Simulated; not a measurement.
`C#C[O][SbH2]` + `C[SiH]([SiH3])[SiH3]` → `C[SiH]([SiH3])[SbH2]` + `C#CO[SiH3]`  (redistribution)

Program: an electronic-structure code. Geometries: PBE0-D4/def2-TZVP. ΔE: electronic, gas phase. CBS: MP2 limit from def2 TZ/QZ plus the TZ coupled-cluster correction, frozen cores. Functionals use def2-TZVPP. B3LYP here is the variant with VWN-RPA as its local correlation; programs differ in this. Elements past krypton have def2 core potentials. For Sb outer-core shells are correlated without core-valence functions, which leaves a few kJ/mol of doubt a bond.

(1) Is it downhill or uphill in electronic energy at CCSD(T)/CBS, and by how much? (An estimate is asked.)

(2) What do these levels give: PBE-D4, PBE0-D4, ωB97M-V, PBE, r2SCAN, B3LYP, CAM-B3LYP, HF/def2-SVP, MP2/def2-SVP, CCSD(T)/def2-SVP, HF/def2-QZVPP, SCS-MP2/def2-QZVPP? (An estimate is asked.)

(3) What do rigid-rotor, harmonic-oscillator terms from PBE0-D4/def2-TZVP frequencies (298.15 K, 1 bar) make of the CCSD(T)/CBS value? (Estimate.)

Largest T1 diagnostic among the species: 0.015.

Answers

(1) Computed: Downhill: ΔE = -111.6 kJ/mol.

(2) The calculation gave: PBE-D4 -89.0, PBE0-D4 -101.1, ωB97M-V -108.3, PBE -88.2, r2SCAN -99.9, B3LYP -99.7, CAM-B3LYP -104.1, HF/def2-SVP -118.4, MP2/def2-SVP -111.6, CCSD(T)/def2-SVP -104.5, HF/def2-QZVPP -118.2, SCS-MP2/def2-QZVPP -116.2 kJ/mol.

(3) Computed: ΔZPE = +3.4 kJ/mol, ΔH = -108.4 kJ/mol, ΔS = -1 J/(mol·K), ΔG = -108.1 kJ/mol.

From PBE to PBE0 (25 % exact exchange), in def2-TZVPP and without D4, ΔE moves by −12.2 kJ/mol. At CCSD(T), def2-SVP lies +7.1 kJ/mol from the extrapolated value and def2-TZVPP +2.4 kJ/mol.

Wall-clock times of runs on species here (7 to 14 atoms): PBE-D4/def2-TZVPP single point (4 runs), 1.9 to 6 s each; B97M-V/def2-TZVPP single point (4 runs), 5.5 to 17 s each; PBE0-D4/def2-TZVP relaxation (4 runs), 17 to 65 s each; PBE0-D4/def2-TZVP vibrational analysis (4 runs), 75 s to 5.2 min each. They ran on 2 to 4 threads of various AMD EPYC and Arm Neoverse processors (where recorded). Some hosts were shared, and the program was a development build.
